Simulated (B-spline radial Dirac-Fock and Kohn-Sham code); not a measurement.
These are calculated numbers from a radial finite-basis atomic code; the model is ΔSCF Dirac-Fock with Breit, self-energy and vacuum polarisation, finite nucleus, configuration average. Free neutral atoms.

Problem. Order these X-ray lines by photon energy, lowest first.
A. Pa Mα2
B. Ru Lγ2
C. Pm Lβ3
D. Pm Lβ7
E. Ac Mα1
F. Xe Lα2

Solution. E (2913.1 eV), A (3075.6 eV), B (3182.0 eV), F (4098.0 eV), C (6072.8 eV), D (6414.5 eV).
